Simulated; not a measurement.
Trial structure: B2(CH3)4, start arrangement: direct bond, ends staggered.

```xyz
18

B      0.0000     0.0000    -0.8400
B      0.0000     0.0000     0.8400
C      1.3856     0.0000    -1.6400
H      2.2145     0.0000    -0.9321
H      1.4439    -0.8898    -2.2668
H      1.4439     0.8898    -2.2668
C     -1.3856     0.0000    -1.6400
H     -1.1870     0.0000    -2.7117
H     -1.9576    -0.8898    -1.3770
H     -1.9576     0.8898    -1.3770
C      0.0000     1.3856     1.6400
H     -1.0275     1.7007     1.8219
H      0.5137     1.2558     2.5925
H      0.5137     2.1457     1.0513
C      0.0000    -1.3856     1.6400
H     -1.0275    -1.7007     1.8219
H      0.5137    -2.1457     1.0513
H      0.5137    -1.2558     2.5925
```
Charge 0, spin multiplicity 1.

Calculation: PBE-D3(BJ)/def2-TZVP, restricted.

After 9 energy evaluations the energy has fallen by 16.35 kJ/mol and the network of the start is kept, and the end is three-dimensional, 17 bonds (2 B with 3 neighbours, 4 C with 4 neighbours). The end point (Cs): saddle of order 1 or more (85i, 21i cm⁻¹; values under 40i may be noise). The lowest imaginary mode moves mainly H10, H9, H6, H5, H4. The symmetry of the start probably held the run here.
Followed downhill from there, the structure relaxes by a further 0.91 kJ/mol and now the bonds are those of the previous point: three-dimensional, 17 bonds (2 B with 3 neighbours, 4 C with 4 neighbours) (now against before: another conformation, B–B–C–H torsions, folded into 0–90°, 24/27/28/29/87/88° against 0/26/57/90°). The end point (C1): probably a shallow saddle point (34i cm⁻¹; another run reaches a lower structure with the same bonds).

Final geometry:
```xyz
18

B      0.0208     0.0187    -0.8291
B      0.0622    -0.0224     0.8405
C      1.3653     0.0123    -1.6575
H      2.2575     0.3890    -1.1367
H      1.5649    -1.0573    -1.8710
H      1.2817     0.5025    -2.6410
C     -1.3384     0.0737    -1.6295
H     -1.2679    -0.2999    -2.6637
H     -2.2043    -0.3871    -1.1323
H     -1.5787     1.1532    -1.7113
C     -0.0323     1.3162     1.6749
H     -1.1158     1.5064     1.8116
H      0.3996     1.2514     2.6860
H      0.3601     2.2115     1.1702
C      0.0964    -1.3964     1.6194
H     -0.9643    -1.6778     1.7755
H      0.5462    -2.2375     1.0716
H      0.5469    -1.3338     2.6226
```

Another start of this set ends 1.42 kJ/mol lower at this level (three-dimensional, 17 bonds (2 B with 3 neighbours, 4 C with 4 neighbours); that end against this one: another conformation or arrangement; D2). Bonds are judged by distance (1.2 times the sum of covalent radii, 1.32 for bridging hydrogen, 1.5 where pieces are held stiffly; atoms across a flat four-ring of two O, N, S or halogen bridges, and doubly bridged s-block atoms, are not joined).
